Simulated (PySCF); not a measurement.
Several structures and their simulated spectra, in scrambled order.

A. SMILES Cc1ccco1
B. SMILES CC1=CC[C@@H]2[SiH2]O[SiH2][C@H]12
C. SMILES [C@@H](C#C)(C)C=O

Spectrum 1. ¹H NMR (500 MHz, computed): δ 9.46 (d, J = 6.0 Hz, 1H), 3.06 (qdd, J = 7.5, 6.0, 3.5 Hz, 1H), 1.88 (d, J = 3.5 Hz, 1H), 1.41 (d, J = 7.5 Hz, 3H). ¹³C{¹H} NMR (computed): δ 200.4 (CH), 85.1 (C), 82.7 (CH), 41.0 (CH), 17.6 (CH3).

Spectrum 2. ¹H NMR (500 MHz, computed): δ 7.43 (d, J = 2.4 Hz, 1H), 6.52 (dd, J = 3.9, 2.4 Hz, 1H), 6.28 (dq, J = 3.9, 1.2 Hz, 1H), 2.43 (d, J = 1.2 Hz, 3H). ¹³C{¹H} NMR (computed): δ 157.1 (C), 145.8 (CH), 117.2 (CH), 113.5 (CH), 16.4 (CH3).

Spectrum 3. ¹H NMR (500 MHz, computed): δ 5.39 (m, 1H), 5.29 (m, 1H), 5.27 (m, 1H), 5.06 (m, 1H), 4.88 (m, 1H), 2.74 (m, 1H), 2.63 (m, 1H), 2.60 (m, 1H), 2.40 (m, 1H), 1.84 (s, 3H). ¹³C{¹H} NMR (computed): δ 148.9 (C), 128.0 (CH), 47.8 (CH), 41.8 (CH2), 32.3 (CH), 20.3 (CH3).

[PySCF: shielding tensors at PBE0/pcSseg-1 (GIAO); B3LYP/pcJ-1 coupling constants (spin–dipole term left out of most H,H and C,H couplings); GFN2-xTB geometry; a single conformation; no relativistic terms; in vacuum; rapidly exchanging positions averaged]

Scale: ¹H (31.72 ppm), ¹³C (186.93 ppm) against TMS (reference shieldings calculated alike). Multiplet labels drop J under 1 Hz and among equivalent protons, and merge close values. Unscaled 3J(H,H) run several per cent high. Where no couplings were computed, multiplicities follow the n + 1 count of equivalent neighbours, and m marks all less simple cases (inequivalent or close neighbours, rings, F or P nearby). Vicinal couplings that depend on rotamer populations or ring flexing (ring, CH–CH, X–H and H–F types) are those of the one conformer. Shifts are as computed. Against solution values, carbons near 30 ppm lie about +3 ppm off and those near 130 ppm about +5 ppm. Of 1211 compounds with measured shifts, 218 miss one by over three times the rms of a fit or turn the order of signals round; such compounds aren't used in these exercises.

Problem. Which spectrum belongs to which compound?

Solution. 1–C, 2–A, 3–B.

- Spectrum 1 (C): 5 ¹³C signals; δC 200.4 is an aldehyde carbonyl carbon; δC 85.1 is an alkyne carbon.
- Spectrum 2 (A): 5 ¹³C signals; δC 16.4 is a methyl carbon on an aromatic ring; δH 7.43 is the hydrogen on an aromatic CH next to the ring oxygen.
- Spectrum 3 (B): 6 ¹³C signals; δC 148.9 is a fully substituted alkene carbon; δC 128.0 is an alkene CH.

Wall-clock times: PBE0/pcSseg-1 NMR shielding (3 runs, 12 to 21 atoms), 11 to 88 s each; B3LYP/pcJ-1 indirect spin-spin coupling (2 runs, 12 atoms), 24 to 26 s each. They ran on one thread of Intel Xeon at 2.7 GHz (where recorded). Each time covers all that its run computed. Some hosts were shared with other jobs, which can slow a run.
